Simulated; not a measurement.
The multiplicity was assumed; other spin states weren't computed. The geometry has C3h symmetry (within 0.05 Å) and had no frequency check at the DFT level, so a distortion to lower symmetry isn't ruled out.

Species: B9N9 cluster started as three stacked hexagons (charge 0, multiplicity 1).

Level of theory: PBE0-D3(BJ)/def2-SVP run with an electronic-structure code. No frequencies were computed at this level.

Input:
```yaml
crystal:
  periodic: [false, false, false]
  atoms:
    - { symbol: B, position_ang: [1.432462, -0.002546, 1.169585] }
    - { symbol: N, position_ang: [0.776101, 1.257727, 1.300896] }
    - { symbol: B, position_ang: [-0.712461, 1.235136, 1.177668] }
    - { symbol: N, position_ang: [-1.475496, 0.035821, 1.303083] }
    - { symbol: B, position_ang: [-0.711838, -1.24134, 1.171492] }
    - { symbol: N, position_ang: [0.708502, -1.303232, 1.294679] }
    - { symbol: N, position_ang: [2.281159, -0.348384, -0.006188] }
    - { symbol: B, position_ang: [0.60336, 1.905227, 0.003341] }
    - { symbol: N, position_ang: [-0.838852, 2.149847, 0.007296] }
    - { symbol: B, position_ang: [-1.951688, -0.430087, 0.003516] }
    - { symbol: N, position_ang: [-1.442394, -1.80136, -0.001102] }
    - { symbol: B, position_ang: [1.348248, -1.475153, -0.006823] }
    - { symbol: B, position_ang: [1.427032, 0.003302, -1.17626] }
    - { symbol: N, position_ang: [0.770039, 1.264181, -1.29822] }
    - { symbol: B, position_ang: [-0.717916, 1.240952, -1.168182] }
    - { symbol: N, position_ang: [-1.481515, 0.042261, -1.295976] }
    - { symbol: B, position_ang: [-0.71729, -1.235464, -1.174367] }
    - { symbol: N, position_ang: [0.702446, -1.296788, -1.304438] }
basis:
  gaussian: { orbitals: def2-svp }
hamiltonian:
  xc: pbe0
  dispersion: d3bj
relax:
  max_steps: 150
```

Output:

```
Functional definition: PBE0
2947 factors; integrals over basis functions are off by at most 4.4e-4 eV
mean field evaluation 1: about -19446.6954 eV, gradient 1.1e2 eV
mean field evaluation 2: about -19426.8503 eV, gradient 1.4e2 eV
mean field evaluation 4: about -19471.7980 eV, gradient 7.2e0 eV
mean field evaluation 8: about -19472.3761 eV, gradient 5.8e-1 eV
mean field evaluation 16: about -19472.3768 eV, gradient 4.3e-5 eV
mean field -19472.37678937 eV, -715.5966481583 hartree, gradient 4.4e-5 eV, S^2 0.000000; 0 other end points of the search recorded, 0 dependent functions left out
reference -19472.37682335 eV, -715.5966494071 hartree; 54, 54 occupied and 198, 198 virtual orbitals, 2947 factors
relax step   1: F+E_penalty+E_count = -19473.28028601 eV  Δ(F+E_penalty+E_count) = +0.000e0 eV  max|allowed force component| = 1.144e0 eV/Å  Δτ_max = 0.0000 Å  (29 SCF iters, accepted)
these checks for a lower state are left out or cut short: starts, cluster_reference, orbital_swaps, neighbouring_geometries, increment
2947 factors; integrals over basis functions are off by at most 4.3e-4 eV
mean field -19472.62692309 eV, -715.6058404028 hartree, gradient 1.4e-5 eV, S^2 0.000000; 0 other end points of the search recorded, 0 dependent functions left out
reference -19472.62695672 eV, -715.6058416388 hartree; 54, 54 occupied and 198, 198 virtual orbitals, 2947 factors
relax step   2: F+E_penalty+E_count = -19473.52993187 eV  Δ(F+E_penalty+E_count) = -2.496e-1 eV  max|allowed force component| = 4.980e-1 eV/Å  Δτ_max = 0.0223 Å  (32 SCF iters, accepted)
these checks for a lower state are left out or cut short: starts, cluster_reference, orbital_swaps, neighbouring_geometries, increment
2947 factors; integrals over basis functions are off by at most 4.3e-4 eV
mean field evaluation 32: about -19472.6750 eV, gradient 1.4e-5 eV
mean field -19472.67504293 eV, -715.6076087745 hartree, gradient 1.4e-5 eV, S^2 0.000000; 0 other end points of the search recorded, 0 dependent functions left out
reference -19472.67507642 eV, -715.6076100051 hartree; 54, 54 occupied and 198, 198 virtual orbitals, 2947 factors
relax step   3: F+E_penalty+E_count = -19473.57848002 eV  Δ(F+E_penalty+E_count) = -4.855e-2 eV  max|allowed force component| = 6.204e-2 eV/Å  Δτ_max = 0.0155 Å  (32 SCF iters, accepted)
these checks for a lower state are left out or cut short: starts, cluster_reference, orbital_swaps, neighbouring_geometries, increment
2947 factors; integrals over basis functions are off by at most 4.3e-4 eV
mean field -19472.67572848 eV, -715.6076339679 hartree, gradient 1.3e-5 eV, S^2 0.000000; 0 other end points of the search recorded, 0 dependent functions left out
reference -19472.67576197 eV, -715.6076351987 hartree; 54, 54 occupied and 198, 198 virtual orbitals, 2947 factors
relax step   4: F+E_penalty+E_count = -19473.57903290 eV  Δ(F+E_penalty+E_count) = -5.529e-4 eV  max|allowed force component| = 1.156e-2 eV/Å  Δτ_max = 0.0022 Å  (34 SCF iters, accepted)
these checks for a lower state are left out or cut short: starts, cluster_reference, orbital_swaps, neighbouring_geometries, increment
2947 factors; integrals over basis functions are off by at most 4.3e-4 eV
mean field -19472.67560917 eV, -715.6076295833 hartree, gradient 1.3e-5 eV, S^2 0.000000; 0 other end points of the search recorded, 0 dependent functions left out
reference -19472.67564266 eV, -715.6076308141 hartree; 54, 54 occupied and 198, 198 virtual orbitals, 2947 factors
relax step   5: F+E_penalty+E_count = -19473.57905829 eV  Δ(F+E_penalty+E_count) = -2.539e-5 eV  max|allowed force component| = 4.056e-3 eV/Å  Δτ_max = 0.0005 Å  (34 SCF iters, accepted)
2947 factors; integrals over basis functions are off by at most 4.3e-4 eV
mean field evaluation 64: about -19472.6756 eV, gradient 8.6e-3 eV
mean field -19472.67560917 eV, -715.6076295833 hartree, gradient 1.3e-5 eV, S^2 0.000000; 1 other end points of the search recorded, 0 dependent functions left out
reference -19472.67564266 eV, -715.6076308141 hartree; 54, 54 occupied and 198, 198 virtual orbitals, 2947 factors
Total energy: -19473.57909179 eV, -715.6408319571 hartree
Atom 0 at     1.415716    -0.013603     1.152842 Å, force     0.001989     0.000998     0.000747 eV/Å
Atom 1 at     0.789369     1.274782     1.329579 Å, force     0.003338    -0.000755     0.001999 eV/Å
Atom 2 at    -0.694510     1.226319     1.160910 Å, force    -0.001693     0.001293     0.000660 eV/Å
Atom 3 at    -1.496862     0.038626     1.331865 Å, force    -0.001138     0.002982     0.001908 eV/Å
Atom 4 at    -0.713090    -1.221198     1.154887 Å, force    -0.000454    -0.002066     0.000754 eV/Å
Atom 5 at     0.716704    -1.323361     1.323314 Å, force    -0.002045    -0.002553     0.002035 eV/Å
Atom 6 at     2.294983    -0.343237    -0.006203 Å, force     0.004038     0.001403     0.000004 eV/Å
Atom 7 at     0.581958     1.873573     0.003304 Å, force    -0.000658     0.002224     0.000005 eV/Å
Atom 8 at    -0.850329     2.159223     0.007352 Å, force    -0.003071     0.002909     0.000020 eV/Å
Atom 9 at    -1.913424    -0.432815     0.003384 Å, force    -0.001626    -0.001716    -0.000011 eV/Å
Atom 10 at    -1.444653    -1.815982    -0.001150 Å, force    -0.000966    -0.004056    -0.000010 eV/Å
Atom 11 at     1.331451    -1.440868    -0.006687 Å, force     0.002355    -0.000606     0.000004 eV/Å
Atom 12 at     1.410328    -0.007852    -1.159481 Å, force     0.001971     0.000995    -0.000764 eV/Å
Atom 13 at     0.783178     1.281389    -1.326886 Å, force     0.003339    -0.000744    -0.002018 eV/Å
Atom 14 at    -0.699899     1.232071    -1.151545 Å, force    -0.001704     0.001286    -0.000644 eV/Å
Atom 15 at    -1.503053     0.045233    -1.324664 Å, force    -0.001153     0.003024    -0.001900 eV/Å
Atom 16 at    -0.718479    -1.215445    -1.157612 Å, force    -0.000458    -0.002096    -0.000740 eV/Å
Atom 17 at     0.710514    -1.316754    -1.333208 Å, force    -0.002063    -0.002522    -0.002048 eV/Å
Dipole moment:     0.000334     0.000224    -0.000001 e Å
```

Cost: roughly 6 core-minutes.
